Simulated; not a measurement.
At3+, 82 electrons, occupied as [Hg] 7p2 (not the ground configuration). Method: Dirac Kohn-Sham, LDA (Slater exchange, Perdew-Wang correlation), spin-unpolarised, spherical densities, finite nucleus; open shells fill j = l - 1/2 first; Fermi nuclear charge, rms radius 5.5391 fm; computed with a radial shooting solver on a logarithmic mesh with Libxc functionals.

Spin-orbit splittings of the eigenvalues, e(l+1/2) - e(l-1/2), with zeta = 2 splitting/(2l+1) and mean radii in bohr:

shell,occ.,splitting (eV),zeta (eV),<r> j=l-1/2,<r> j=l+1/2
2p,6,2597,1731,0.05198,0.06127
3p,6,585.3,390.2,0.1560,0.1729
3d,10,123.2,49.28,0.1498,0.1549
4p,6,146.4,97.63,0.3634,0.3986
4d,10,27.32,10.93,0.4002,0.4112
4f,14,6.503,1.858,0.4148,0.4207
5p,6,30.19,20.13,0.8327,0.9181
5d,10,4.042,1.617,1.087,1.121
6p,0,4.925,3.283,2.010,2.205
7p,2,1.329,0.8857,4.162,4.423

Time and hardware: the calculation behind this needed 0.22 s of wall time on one thread (processor not recorded).
